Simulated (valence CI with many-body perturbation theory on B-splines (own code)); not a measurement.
# A CI+MBPT run for Cm57+

Computed by configuration interaction combined with many-body perturbation theory (CI+MBPT): three valence electrons over a frozen Dirac-Fock core [Kr], a basis of 9 s, 9 p, 10 d, 8 f, 5 g, 3 h, 1 i functions for each j, with the one-electron correlation potential Σ1 (screened to all orders), the two-electron term Σ2, the three-electron term Σ3, Breit, model QED; selected single and double excitations, second order for the rest (own B-spline code, finite nucleus).

Command, and the settings that its task file holds:

```sh
python run_cv.py task.json out
```

```
atom Cm  Z=96  mass_number=247  rms_radius_fm=5.8153
core [Kr]
valence 4d3
avg = 1
basis = L
breit = 1
cap = 40000
capref = 1200
cscale = 1
de = 0.0
dress = 0
eps = 2e-08
h = 0.27
hh = 1
l2 = 3
lcore = 6
maxit = 60
n2 = 5
natural = 1
nlev = 60
nno = [6, 6, 7, 6, 4, 3, 1]
nroot = 26
nsp = [3, 3, 3, 2, 1, 0, 0]
pt2 = 1
qed = 1
rpa = 1
s1 = 1
s2 = 1
s3 = 1
screen = 1
tol = 2e-05
```

It took 68 s on 1 thread of Arm Neoverse V1, with other jobs on the host.

Log. The first blocks belong to the next ion, which gives the ionisation energy. Fields: 2J, parity (1 odd), roots, reference size, generating configurations, candidates as configurations/state functions, variational space P, stored matrix elements, Davidson steps; e2 is the range of second-order energies in hartree. The first line gives the box (bohr), its intervals, the orbitals and the steps of their self-consistent field. Window is the range of levels sought, series limit the energy at which the first omitted orbital would enter, core excitation an estimate of the first excitation out of the core, left out the lowest levels not solved, and shifts from estimates the range by which levels moved from their first estimate, all in cm⁻¹.

```
rmax 2.6 intervals 56 orbitals 81 references ['4d3', '4d2 4f', '4d 4f2', '4d2 5s', '4f3'] scf 2 t 1.3
2J=4 par=0 roots 2 ref 43 generators 2 cand 1141/1141 P 776/776 nnz 0 it 0
2J=4 par=0 roots 2 ref 43 generators 5 cand 408/408 P 970/970 nnz 0 it 0
   second order: generators 7 cand 214/214 e2 -0.00000 -0.00000
2J=0 par=0 roots 2 ref 13 generators 3 cand 348/348 P 316/316 nnz 0 it 0
2J=0 par=0 roots 2 ref 13 generators 4 cand 45/45 P 337/337 nnz 0 it 0
   second order: generators 6 cand 24/24 e2 -0.00000 -0.00000
reference levels 697, estimated 19, window 1578332 1/cm; series limit 17997258, core excitation 1972916
2J=3 par=0 roots 5 ref 66 generators 6 cand 3613/8984 P 1865/4981 nnz 6.5e+06 it 4
2J=3 par=0 roots 5 ref 66 generators 10 cand 4140/10424 P 2439/6481 nnz 1e+07 it 4
   second order: generators 10 cand 3566/8924 e2 -0.00001 -0.00001
2J=5 par=0 roots 5 ref 80 generators 4 cand 4038/12174 P 1933/6078 nnz 9.8e+06 it 4
2J=5 par=0 roots 5 ref 80 generators 8 cand 4376/13575 P 2499/7812 nnz 1.5e+07 it 4
   second order: generators 9 cand 3810/11841 e2 -0.00002 -0.00001
2J=9 par=0 roots 3 ref 66 generators 3 cand 2108/6093 P 1701/5325 nnz 7.9e+06 it 4
2J=9 par=0 roots 3 ref 66 generators 7 cand 4241/13840 P 2149/6787 nnz 1.2e+07 it 4
   second order: generators 9 cand 3793/12378 e2 -0.00001 -0.00001
2J=7 par=0 roots 3 ref 77 generators 2 cand 2417/7098 P 1775/5672 nnz 8.6e+06 it 4
2J=7 par=0 roots 3 ref 77 generators 6 cand 4498/15070 P 2327/7470 nnz 1.4e+07 it 5
   second order: generators 7 cand 3946/13272 e2 -0.00002 -0.00001
2J=1 par=0 roots 2 ref 37 generators 2 cand 1527/2413 P 1525/2513 nnz 1.7e+06 it 3
2J=1 par=0 roots 2 ref 37 generators 6 cand 3633/5958 P 2054/3396 nnz 2.9e+06 it 4
   second order: generators 7 cand 3104/5075 e2 -0.00001 -0.00001
2J=11 par=0 roots 1 ref 44 generators 1 cand 1699/4570 P 1198/3463 nnz 3.7e+06 it 4
2J=11 par=0 roots 1 ref 44 generators 2 cand 4058/12339 P 1625/4743 nnz 6.4e+06 it 4
   second order: generators 4 cand 3631/11059 e2 -0.00001 -0.00001
left out: unestimated 2850443, estimated none, shifts from estimates -12 to 5
operators 3.9
```

The Davidson iterations converged.

No measured spectrum was set against this ion. As an estimate, large intervals hold to a few tenths of a per cent, small ones and those within an open d or f shell to about a per cent. The list stops below the first excitations out of the core. Only levels of the ground parity were solved; by the run's estimate the other parity begins above the list, which can be wrong where configurations are misplaced.

| Quantity | Value |
| --- | --- |
| Valence energy | -405.5862 hartree |
| Ionisation energy | 3595.2 eV (NIST: 3593 ± 6 eV (theoretical)) |
| Reference configurations for the orbitals | 4d3, 4d2 4f, 4d 4f2, 4d2 5s, 4f3 |
| Radial orbitals | 81 |
| Box radius | 2.575 bohr |
| Largest variational space | 7812 |
| Lowest levels | (4d3/2^3) J=3/2 0, (4d3/2^2 4d5/2) J=5/2 [a] 551860, (4d3/2^2 4d5/2) J=3/2 576480, (4d3/2^2 4d5/2) J=9/2 599460, (4d3/2^2 4d5/2) J=7/2 601390, (4d3/2^2 4d5/2) J=1/2 602250, (4d3/2^2 4d5/2) J=5/2 [b] 711400, (4d3/2 4d5/2^2) J=7/2 [a] 1143300, (4d3/2 4d5/2^2) J=9/2 1168200, (4d3/2 4d5/2^2) J=3/2 [a] 1186900, (4d3/2 4d5/2^2) J=1/2 1201100, (4d3/2 4d5/2^2) J=5/2 [a] 1202200, (4d3/2 4d5/2^2) J=11/2 1211000, (4d3/2 4d5/2^2) J=7/2 [b] 1248500 cm⁻¹ |

Levels are named by their leading jj configuration (3d3/2^4 stands for four electrons in 3d with j = 3/2), which in mixed levels can hold well under half, so a name can repeat and another be missing. Letters in brackets count levels of one name in rising energy.
